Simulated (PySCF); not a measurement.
PySCF input (CCSD(T)/cc-pVDZ):

```python
from pyscf import gto, scf, mp, cc as ccmod

mol = gto.M(
    atom='''
    C    -2.28924103    0.17293910   -0.79397812
    C    -1.13101353    0.10602049   -0.04874590
    C     0.17357968    0.47972573   -0.37752851
    Cl    1.51621046   -0.31874010    0.58236746
    H    -2.28557858    0.50528537   -1.82785117
    H    -3.25641829    0.04520633   -0.32266307
    H    -1.25035997   -0.23427618    0.98171423
    H     0.49682817    0.55025431   -1.40993166
    ''',
    basis='cc-pvdz',
    charge=-1,
    spin=0,
    verbose=4,
)

mf = scf.RHF(mol)
mf.conv_tol = 1e-10
mf.max_cycle = 100
mf.kernel()
mp2 = mp.MP2(mf, frozen=8).run()
cc = ccmod.CCSD(mf, frozen=8)
cc.max_cycle = 100
cc.kernel()
et = cc.ccsd_t()
print(f'E(CCSD(T)) = {cc.e_tot + et:.9f}')
```

End of the output:

```
Extra cycle  E= -575.360179188994  delta_E= -1.23e-11  |g|= 2.07e-06  |ddm|= 9.18e-06
converged SCF energy = -575.360179188994

******** <class 'pyscf.mp.mp2.RMP2'> ********
nocc = 12, nmo = 72
frozen orbitals 8
E(RMP2) = -575.911357892125  E_corr = -0.551178703131398
E(SCS-RMP2) = -575.900547057039  E_corr = -0.540367868044721
E_corr(same-spin) = -0.139669125822642
E_corr(oppo-spin) = -0.411509577308755

******** <class 'pyscf.cc.ccsd.CCSD'> ********
CC2 = 0
CCSD nocc = 12, nmo = 72
frozen orbitals 8
max_cycle = 100
direct = 0
conv_tol = 1e-07
conv_tol_normt = 1e-05
diis_space = 6
diis_start_cycle = 0
diis_start_energy_diff = 1e+09
Init t2, MP2 energy = -575.911357909968  E_corr(MP2) -0.55117872097398
Init E_corr(CCSD) = -0.551178720976392
cycle = 1  E_corr(CCSD) = -0.574039702413334  dE = -0.0228609814  norm(t1,t2) = 0.0638027
cycle = 2  E_corr(CCSD) = -0.588050547741532  dE = -0.0140108453  norm(t1,t2) = 0.0207873
cycle = 3  E_corr(CCSD) = -0.590002892990222  dE = -0.00195234525  norm(t1,t2) = 0.0112164
cycle = 4  E_corr(CCSD) = -0.59251229631079  dE = -0.00250940332  norm(t1,t2) = 0.00505141
cycle = 5  E_corr(CCSD) = -0.592335385331815  dE = 0.000176910979  norm(t1,t2) = 0.00172705
cycle = 6  E_corr(CCSD) = -0.592208027257602  dE = 0.000127358074  norm(t1,t2) = 0.000550146
cycle = 7  E_corr(CCSD) = -0.592217140651032  dE = -9.11339343e-06  norm(t1,t2) = 0.000264392
cycle = 8  E_corr(CCSD) = -0.592227157883985  dE = -1.0017233e-05  norm(t1,t2) = 8.87527e-05
cycle = 9  E_corr(CCSD) = -0.592224135560183  dE = 3.0223238e-06  norm(t1,t2) = 3.90866e-05
cycle = 10  E_corr(CCSD) = -0.592224478629339  dE = -3.43069156e-07  norm(t1,t2) = 1.62194e-05
cycle = 11  E_corr(CCSD) = -0.592224303170518  dE = 1.75458821e-07  norm(t1,t2) = 5.30515e-06
cycle = 12  E_corr(CCSD) = -0.592224155122317  dE = 1.48048201e-07  norm(t1,t2) = 2.3111e-06
cycle = 13  E_corr(CCSD) = -0.592224128074072  dE = 2.70482445e-08  norm(t1,t2) = 1.05448e-06
CCSD converged
E(CCSD) = -575.952403317068  E_corr = -0.5922241280740724
CCSD(T) correction = -0.0204033986687781
E(CCSD(T)) = -575.972806716
```

It need not be the lowest isomer of its formula. Whether it binds its extra electron was not tested at this geometry.
